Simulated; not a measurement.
Ni tetrapyrazinoporphyrazine (C24H8N16Ni), relaxed as a singlet with RKS r2SCAN-D4/def2-SVP, starting from the force-field geometry. Force threshold 0.03 eV/Å.

Single mean-field runs in def2-SVP are fitted with def2-universal-jkfit. The restricted singlet is unstable towards broken spin symmetry in Hartree–Fock (as tested in another run); at r2SCAN-D4/def2-SVP this wasn't settled.

Start:

```tsv
atom	x (Å)	y (Å)	z (Å)
C1	0.3069	6.5333	1.4335
C2	1.5084	6.1954	2.1245
N3	1.9056	4.8545	2.1381
C4	1.1573	3.8757	1.4793
C5	-0.0110	4.2164	0.7823
N6	-0.4376	5.5632	0.7741
C7	-0.5592	3.0615	0.2073
N8	-1.7283	2.9879	-0.5538
C9	-2.2569	1.8366	-1.1307
N10	-1.7316	0.5046	-1.0005
C11	-2.5856	-0.3440	-1.7411
N12	-2.3983	-1.7252	-1.8709
C13	-1.3489	-2.4833	-1.3213
N14	-0.2678	-1.9791	-0.5658
C15	0.5600	-3.0824	-0.2123
N16	1.7247	-2.9823	0.5336
C17	2.2967	-1.8217	1.1237
N18	1.7501	-0.5287	1.0131
C19	2.5945	0.3616	1.7103
N20	2.3840	1.7253	1.8694
C21	1.3355	2.4880	1.3311
N22	0.2740	1.9865	0.5642
C23	3.6459	-0.4351	2.2512
N24	4.7371	-0.0355	3.0433
C25	5.6596	-1.0238	3.4518
C26	5.4835	-2.3714	3.0624
N27	4.3551	-2.7180	2.2956
C28	3.4480	-1.7395	1.8938
C29	0.0130	-4.2297	-0.7762
N30	0.4279	-5.5502	-0.7586
C31	-0.3267	-6.5418	-1.4430
C32	-1.4759	-6.1877	-2.1147
N33	-1.9046	-4.8572	-2.1314
C34	-1.1530	-3.8866	-1.4699
C35	-3.6320	0.4197	-2.2656
N36	-4.7617	0.0576	-3.0475
C37	-5.6683	1.0217	-3.4667
C38	-5.4702	2.3595	-3.0519
N39	-4.3752	2.7208	-2.2911
C40	-3.4577	1.7569	-1.8944
H41	-0.0107	7.5668	1.4207
H42	2.0501	6.9456	2.6363
H43	6.5034	-0.7541	4.0610
H44	6.1805	-3.1202	3.3831
H45	0.0035	-7.5737	-1.4295
H46	-2.0558	-6.9195	-2.6246
H47	-6.5199	0.7357	-4.0472
H48	-6.1757	3.1153	-3.3916
Ni49	0.0074	0.0005	0.0166
```

Question: Estimate the energy that the relaxation releases and the steps that it takes.

Answer: 6.39 eV, in 7 steps; 80 s on 4 threads of AMD EPYC 7R13 on a shared host and a share (37 GiB) of an NVIDIA H100 80GB HBM3. No frequencies were taken in this run, so the end may be a saddle point.

Question: Does the start keep its bonding and symmetry?

Answer: By distances, no bond broke or formed. The bond that changes most is N14–Ni49, from 2.08 to 1.91 Å (atoms count from 1). Point group D4h at the start, D4h at the end, both within 0.05 Å; within 0.015 Å the end is D2d.

Question: Predict the relaxed structure.

Answer: 
```
atom   x (Å)   y (Å)   z (Å)
  C1   0.260   6.239   1.350
  C2   1.442   5.878   2.044
  N3   1.903   4.628   2.105
  C4   1.137   3.758   1.446
  C5  -0.031   4.114   0.760
  N6  -0.499   5.361   0.694
  C7  -0.564   2.887   0.184
  N8  -1.663   2.873  -0.529
  C9  -2.126   1.758  -1.038
 N10  -1.594   0.485  -0.933
 C11  -2.427  -0.370  -1.630
 N12  -2.305  -1.665  -1.792
 C13  -1.300  -2.321  -1.268
 N14  -0.259  -1.823  -0.506
 C15   0.561  -2.887  -0.180
 N16   1.664  -2.873   0.529
 C17   2.128  -1.757   1.036
 N18   1.593  -0.485   0.934
 C19   2.427   0.370   1.631
 N20   2.302   1.664   1.798
 C21   1.295   2.320   1.275
 N22   0.256   1.822   0.511
 C23   3.539  -0.380   2.201
 N24   4.565   0.045   2.938
 C25   5.399  -0.937   3.285
 C26   5.209  -2.289   2.905
 N27   4.179  -2.704   2.168
 C28   3.351  -1.716   1.826
 C29   0.026  -4.116  -0.753
 N30   0.494  -5.362  -0.687
 C31  -0.267  -6.240  -1.340
 C32  -1.451  -5.880  -2.032
 N33  -1.911  -4.630  -2.092
 C34  -1.143  -3.760  -1.436
 C35  -3.535   0.381  -2.206
 N36  -4.560  -0.043  -2.946
 C37  -5.390   0.939  -3.299
 C38  -5.198   2.291  -2.923
 N39  -4.170   2.706  -2.182
 C40  -3.346   1.718  -1.834
 H41  -0.064   7.286   1.340
 H42   2.023   6.650   2.564
 H43   6.269  -0.661   3.894
 H44   5.934  -3.048   3.224
 H45   0.057  -7.288  -1.329
 H46  -2.032  -6.652  -2.550
 H47  -6.257   0.664  -3.911
 H48  -5.919   3.052  -3.247
Ni49  -0.001   0.000   0.002
```
Bond lengths: 32 × C–N 1.31 to 1.38 Å; 16 × C–C 1.40 to 1.46 Å; 4 × N–Ni 1.91 Å; 8 × C–H 1.10 Å.
